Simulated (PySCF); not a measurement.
Geometry (Å), atoms numbered from 1 in this order:
```xyz
11

Cu   -0.861    0.558   -1.865
S    -0.737    0.477    0.343
C     0.948    1.045    0.678
C    -0.572   -1.293    0.677
H     1.675    0.513    0.050
H     1.178    0.904    1.743
H     0.976    2.116    0.438
H     0.208   -1.743    0.048
H    -0.347   -1.447    1.742
H    -1.540   -1.753    0.440
I    -0.831    0.538   -4.263
```

Geometry: PBE0-D3(BJ)/def2-SVP; GIAO shifts from PySCF 2.14.0 with density-fitted response routines, gas phase, scalar relativity only through the core potential, averaged over equivalent atoms.

At PBE/pcSseg-1 (pcSseg-2 on Cu, def2-TZVP on I) (211 basis functions, 3.1 min wall time (2.6 min CPU) on 1 thread of an Intel Xeon, shared host):
```tsv
atoms	δ (ppm)
S2	-64.1
C3/C4	26.3
H5/H6/H7/H8/H9/H10	2.38
```

Scale: ³³S (490.84 ppm) vs CS2; ¹³C (180.03 ppm) and ¹H (31.20 ppm) vs TMS (reference shieldings calculated alike).

Question: Estimate the result of repeating the calculation with PBE0/pcSseg-1 (pcSseg-2 on Cu, def2-TZVP on I).

Answer: 
```csv
atoms,"δ at PBE0/pcSseg-1 (pcSseg-2 on Cu, def2-TZVP on I)",change
S2,-102.1,-38.0
C3/C4,24.1,-2.2
H5/H6/H7/H8/H9/H10,2.36,-0.02
```

References, each an isolated molecule treated in the same way: CS2 for ³³S (495.66 ppm); ¹³C (184.41 ppm), ¹H (31.27 ppm) against TMS.

The largest change is at S2 (sulfur bonded to 2 C, Cu). Cost: 211 basis functions, 2.2 min wall time (110 s CPU) on 1 thread of an Intel Xeon, shared host.

I is described by an effective core potential, so it has no shielding of its own here; spin–orbit effects on the atoms bonded to it, which can be large, are absent, and the values of these neighbours are rough.
